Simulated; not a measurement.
`Cl[BH][ZnH]` + `N=C=O` → `O=C=NBCl` + `[ZnH2]` at 700 K and 1 bar (cleavage of the B–Zn bond).

Computed with an electronic-structure code on PBE0-D4/def2-TZVP structures; ΔE is electronic, products minus reactants. CBS: MP2 limit from def2 TZ/QZ plus the TZ coupled-cluster correction, frozen cores. This one scheme is used for every species. Scalar relativity is left out up to krypton. One conformer a species, not always the lowest.

```
      species  CCSD(T)/CBS energy (Eh)  H − E (kJ/mol)  S (J/(mol·K))
`Cl[BH][ZnH]`              -2264.14522            96.9          365.2
      `N=C=O`               -168.51995            89.3          283.6
   `O=C=NBCl`               -653.16741           125.6          390.3
     `[ZnH2]`              -1779.54550            57.4          237.3
```

H − E and S are ideal-gas, rigid-rotor, harmonic terms from PBE0-D4/def2-TZVP, for one conformer and one mirror image of each species. 1 Eh = 2625.50 kJ/mol, R = 8.31446 J/(mol·K).

Task: By hand: ΔE, ΔH, ΔS and ΔG.

Result: ΔE = (-653.16741) + (-1779.54550) − (-2264.14522) − (-168.51995) = -0.04774 Eh = -125.3 kJ/mol. Δ(H − E) = 125.6 + 57.4 − 96.9 − 89.3 = -3.2, so ΔH = -128.5 kJ/mol. ΔS = 390.3 + 237.3 − 365.2 − 283.6 = -21.2 J/(mol·K). ΔG = -128.5 − 700 × (-21.2)/1000 = -113.7 kJ/mol.

Task: By hand: the equilibrium constant, and the temperature at which ΔG would vanish if ΔH and ΔS stayed fixed.

Result: log₁₀ K = −ΔG/(RT ln 10) = 8.5. ΔG = 0 at ΔH/ΔS = 6061 K, far beyond where these terms or the molecules hold.

ΔH outweighs TΔS. A doubt of 5 kJ/mol in ΔE shifts log₁₀ K by 0.4 here. Other conformers and mirror images would add mixing entropy, several J/(mol·K) or more a flexible species. Modes under 60 cm⁻¹, often nearly free rotors, make the harmonic entropy too high. These are equilibria of isolated gas molecules and say nothing of rates. Largest T1 diagnostic: 0.018 (customary marks: 0.02 for closed shells, 0.045 for open ones).

Wall times of runs on species here (3 to 6 atoms): PBE0-D4/def2-TZVP relaxation (4 runs), 3.4 to 31 s each; PBE0-D4/def2-TZVP vibrational analysis (4 runs), 9 to 56 s each. They ran on 2 threads of Arm Neoverse V1 (where recorded). Some hosts were shared, and the program was a development build.
